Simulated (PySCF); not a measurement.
An unknown is described by computed data only.

Formula: C2H9GeN.

| Property | Result |
| --- | --- |
| NMR, other nuclei | isotropic shieldings of nuclei other than C and H, by class: 243 (1 N), 1412 (1 Ge) ppm [GIAO B3LYP/pcSseg-1 (pcSseg-2 on Ge)] |
| Triplet | lowest triplet excitation (Tamm–Dancoff): 5.26 eV [TDA CAM-B3LYP/def2-SVPD] |
| UV, strongest line | among the 15 lowest singlet transitions: S15 at 8.93 eV (139 nm, f = 0.137) [TDDFT CAM-B3LYP/def2-SVPD] |
| Couplings | largest of the computed one-bond spin–spin couplings (means over like bonds): 13C–1H +126.1 (×6), 15N–13C -4.5 (×2) Hz [PBE/pcJ-1 (pcSseg-1 on Ge), spin–dipole term left out for some pairs] |
| XPS | C1s 291.4 (×2), N1s 404.1 eV [ΔSCF SCAN, pcX-2 on the ionised atom, pcseg-1 elsewhere, spin-free X2C] |
| 1H NMR | chemical shifts (computed TMS as zero) by class: 4.61 (3 H), 2.55 (6 H) ppm [GIAO B3LYP/pcSseg-1 (pcSseg-2 on Ge)] |
| 13C NMR | chemical shifts (computed TMS as zero) by class: 43.6 (2 C) ppm [GIAO B3LYP/pcSseg-1 (pcSseg-2 on Ge)] |
| Rotational structure | rotational constants A, B, C: 8.323, 2.903, 2.291 GHz [PBE0-D3(BJ)/def2-SVP] |

Gas-phase values; electronic properties from PySCF, density fitting. Levels stand in brackets. Geometry: PBE0-D3(BJ)/def2-SVP; no solvent, vibrations or thermal averaging. Relativistic effects, spin–orbit coupling among them, are left out (core-ionisation runs apart) although an element past zinc is present. NMR values are class means; diastereotopic atoms form classes of their own.

**Question.** What is the compound? Reason from the data.

**Answer.** 2 carbons fall into 1 class: carbon bonded to N and 3 H (43.6 ppm, 2 C). Hydrogen classes from least to most shielded: 3 H on a germanium bonded to N and 3 H (4.61 ppm), 6 H on 2 like atoms (carbon bonded to N and 3 H) (2.55 ppm). The other shieldings belong to: 243 ppm, nitrogen bonded to 2 C and Ge; 1412 ppm, germanium bonded to N and 3 H. The couplings run between: +126.1 Hz, carbon bonded to N and 3 H and its hydrogen (with 5 like pairs); -4.5 Hz, nitrogen bonded to 2 C and Ge and carbon bonded to N and 3 H (with 1 like pair). The core levels belong to: C1s 291.4 eV, carbon bonded to N and 3 H; N1s 404.1 eV, nitrogen bonded to 2 C and Ge. No core level of Ge was computed. The optimised geometry has point group Cs and is an asymmetric top. Structure: Ge(NMe2)H3 (`[H][Ge]([H])([H])[N](C)C`). Computed isomers that give other values at the same levels: `[H][Ge]([H])([H])[NH]CC` (13C chemical shifts (computed TMS as zero) by class: 45.0 (1 C), 23.4 (1 C) ppm); `[H][Ge]([H])([CH3])[NH]C` (13C chemical shifts (computed TMS as zero) by class: 35.7 (1 C), -4.0 (1 C) ppm). The assignments are read from this structure; whether some other isomer fits the data as well wasn't checked. NMR values of atoms bound to Ge lack the spin–orbit term that these neighbours bring.

Time and hardware: 7 timed runs behind this (inputs of 13 atoms) needed 14 s to 1.9 min of wall time each (median 43 s), on one thread of various AMD EPYC, Arm Neoverse and Intel Xeon processors. Of these: B3LYP/pcSseg-1 Ge:pcSseg-2 NMR shielding (3 runs), 14 to 43 s each; PBE/pcJ-1 Ge:pcSseg-1 indirect spin-spin coupling, 76 s; TDDFT CAM-B3LYP/def2-SVPD, 79 s; PBE0-D3(BJ)/def2-SVP geometry optimisation, 1.9 min. The times give a sense of scale, and aren't a controlled comparison. The hosts were shared with other jobs.
